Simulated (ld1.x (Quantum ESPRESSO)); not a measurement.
**californium: variants of one TM potential**

Base potential:

```
Element                 : Cf (Z = 98)
Generator               : ld1.x (Quantum ESPRESSO) 7.5
Type                    : norm-conserving Troullier–Martins (Kleinman–Bylander form)
Functional              : LDA (PZ)
Relativity              : fully relativistic
Frozen core             : [Xe] 4f14 5d10 5f9
Valence charge          : 11
Reference configuration : 6s2 6p6 6d1 7s2 7p0
Partial waves           : 6s (bound): rc 1.75 bohr; 6p (bound): rc 1.70 bohr; 6d (bound): rc 3.75 bohr
Local potential         : all-electron potential smoothed inside 1.95 bohr (lloc = -1)
Core correction         : none
```

Open shells are filled in proportion to 2j + 1 (rel_dist='average').

Occupied shells without a wave of their own: 7s. They enter only through the test configuration that unscreens the potential.

All-electron outer shells of the reference configuration (LDA (PZ), scalar-relativistic, ld1.x):

| shell | level (eV) | outermost node (bohr) | outermost maximum (bohr) |
| --- | --- | --- | --- |
| 5d | -131.64 | 0.39 | 0.71 |
| 6s | -60.36 | 0.69 | 1.18 |
| 6p | -27.27 | 0.79 | 1.42 |
| 5f | -8.42 | 0.38 | 0.86 |
| 7s | -4.88 | 1.54 | 3.13 |
| 6d | -1.99 | 0.94 | 2.20 |
| 7p | -1.17 | 1.99 | 4.72 |

Cutoffs, loose and tight: the cutoffs (Ry, on a coarse ladder) from which the occupation-weighted sum of valence levels, in a spherical-Bessel basis at the reference potential, stays within 10 and 1 mRy of its value at 400 Ry. They do not see the model core or the augmentation charge, which bear on the density cutoff. Test errors are all-electron minus pseudo excitation energies from the reference, over the configurations 6s2 6p6 6d1 7s1 7p0; 6s2 6p6 6d1 7s0 7p0; 6s2 6p6 6d0 7s0 7p0; 6s2 6p5 6d1 7s2 7p0; 6s1 6p6 6d1 7s2 7p0; 6s2 6p6 6d0 7s2 7p0; 6s2 6p6 6d1 7s0 7p2. A dash means not determined; rows that change the core or the reference have their own tests.

Cutoffs are not given where the Bessel-basis levels miss the radial ones by over 6 mRy, ghosts where they miss by over 20 mRy; a channel whose overlap is not positive is not tested.

On the changes marked as counting shells twice: ld1.x takes every shell without a wave as core, so the model core holds the marked electrons as well and exchange and correlation see them twice. This cancels in the reference configuration, but the file is broken for other ones, and its errors say nothing about a proper core correction.

| change | outcome | cutoff, loose | cutoff, tight | bound ghosts | largest test error (meV) |
| --- | --- | --- | --- | --- | --- |
| base | generated | – | – | none | -595 |
| wave 6p (bound): rc 1.70 bohr becomes 6p (bound): rc 2.42 bohr | generated | 50 Ry | 90 Ry | none | -520 |
| local potential all-electron potential smoothed inside 1.94 bohr (lloc = -1) | generated | – | – | none | -595 |
| wave 6d (bound): rc 3.75 bohr becomes 6d (bound): rc 4.72 bohr | generated | – | – | none | -681 |
| core correction a·sin(br)/r model core inside 1.88 bohr (7s counted twice) | generated | – | – | none | -998 |
| functional PBE | generated | – | – | none | -576 |

Q: What comes out with this change to the base: scalar-relativistic?

A: outcome: generated; cutoff, loose: 60 Ry; cutoff, tight: 100 Ry; bound ghosts: none; largest test error (meV): -652.

Run times: 7 timed runs behind this took 3.8 to 5.3 s of wall time each (median 3.9 s), on one thread (processor not recorded).
